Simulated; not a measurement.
Values are calculated unless marked as measured or tabulated.
No39+, 63 electrons, occupied as [Kr] 4d10 4f14 5s2 5p1. Code: a radial shooting solver on a logarithmic mesh with Libxc functionals. Model: scalar-relativistic Kohn-Sham, PBEsol, spin-polarised, spherical densities, finite nucleus; open shells are filled with parallel spins first (spin-orbit coupling, left out, can overturn this in heavy ions); Fermi nuclear charge, rms radius 5.9 fm (estimated from 0.836 A^(1/3) + 0.57 fm).

Unscreened Slater integrals over Kohn-Sham orbitals (hartree). They are taken over the spin-up orbitals.

\begin{tabular}{lr}
integral & value \\ \hline
F0(5p,5p) & 1.6300 \\
F2(5p,5p) & 0.87205 \\
F0(5p,5s) & 1.6967 \\
G1(5p,5s) & 1.1090 \\
F0(5p,4f) & 1.9851 \\
F2(5p,4f) & 0.66849 \\
G2(5p,4f) & 0.19723 \\
G4(5p,4f) & 0.18880 \\
F0(5p,4d) & 1.9674 \\
F2(5p,4d) & 0.69322 \\
G1(5p,4d) & 0.19639 \\
G3(5p,4d) & 0.20208 \\
F0(5s,5s) & 1.7781 \\
F0(5s,4f) & 2.1244 \\
G3(5s,4f) & 0.24692 \\
F0(5s,4d) & 2.1036 \\
G2(5s,4d) & 0.26627 \\
F0(4f,4f) & 3.1934 \\
F2(4f,4f) & 1.6836 \\
F4(4f,4f) & 1.0964 \\
F6(4f,4f) & 0.80145 \\
F0(4f,4d) & 3.0687 \\
F2(4f,4d) & 1.5290 \\
F4(4f,4d) & 0.99237 \\
G1(4f,4d) & 1.6109 \\
G3(4f,4d) & 1.0957 \\
G5(4f,4d) & 0.80015 \\
F0(4d,4d) & 3.0046 \\
F2(4d,4d) & 1.5317 \\
F4(4d,4d) & 1.0384 \\
\end{tabular}

Derived for the open shells (J is the average intra-shell exchange parameter used in DFT+U). 5p: J = F2/5 = 0.1744 hartree.

Cost: the calculation behind this needed 0.25 s of wall time on one thread (processor not recorded).
